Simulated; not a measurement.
Program: an electronic-structure code.

input.yaml

```yaml
accuracy: low
crystal:
  lattice:
    - [0.0, 5.43, 5.43]
    - [5.43, 0.0, 5.43]
    - [5.43, 5.43, 0.0]
  atoms:
    - { symbol: Si, position: [0.02754987, 0.00852821, -0.09182646] }
    - { symbol: Si, position: [0.21619263, 0.07419302, 0.02427742] }
    - { symbol: Si, position: [0.14877955, -0.04300077, 0.37133716] }
    - { symbol: Si, position: [0.19597682, 0.11732084, 0.54824722] }
    - { symbol: Si, position: [0.1062744, 0.42961503, -0.18884429] }
    - { symbol: Si, position: [0.24373838, 0.6491019, -0.16926183] }
    - { symbol: Si, position: [0.12732943, 0.51018188, 0.39172224] }
    - { symbol: Si, position: [0.32212087, 0.60653662, 0.46599378] }
    - { symbol: Si, position: [0.58016401, -0.05413116, -0.1522083] }
    - { symbol: Si, position: [0.67946756, 0.08519104, 0.01442153] }
    - { symbol: Si, position: [0.57028422, -0.03709454, 0.39385431] }
    - { symbol: Si, position: [0.74448814, 0.06931597, 0.47936762] }
    - { symbol: Si, position: [0.56912035, 0.45648696, -0.09194279] }
    - { symbol: Si, position: [0.74137375, 0.58233334, -0.03514995] }
    - { symbol: Si, position: [0.68653348, 0.42528626, 0.37031459] }
    - { symbol: Si, position: [0.75463681, 0.57069135, 0.53273358] }
    - { symbol: P, position: [0.10160934, 0.43241988, 0.14084757], spin: 1.0 }
magnetization:
  spin_polarized: true
basis:
  ecutwfc: 420.0
kpoints:
  mp_grid: { grid: [2, 2, 2] }
hamiltonian:
  xc: pbe
  dispersion: d3bj
  pseudopotentials: { kind: paw, paw: { folder: soft_1 } }
scf:
  occupations: { method: fermi_dirac, width: 0.05 }
  lower_state_search: "off"
  max_iter: 76
md:
  timestep: 3.0
  n_steps: 25
  ensemble: nvt_langevin
  temperature: 1680.0
  initial_velocities: maxwell_boltzmann
  seed: 961369
  temperature_schedule: [{ n_steps: 500, end_temperature: 100.0 }]
```

Launched with:

```bash
$ dft run input.yaml --threads 1 --pin off --max-ram 3072MiB --backend cpu --events-out ev --progress --plain --runs-dir out
```

Problem. What happens when this is run?

Solution. The input was rejected before any iteration.

```
Error: invalid value for `md.temperature_schedule`: takes 500 steps (the sum of its n_steps), more than the run's md.n_steps: 25 — raise that, or shorten the schedule
```

Cost: the PBE-D3(BJ) dynamics run behind this (17 atoms in its input) lasted 0.04 s of wall time on one thread of Arm Neoverse V2, with a peak memory of 0.057 GiB. The host was shared, and the program was a development build.
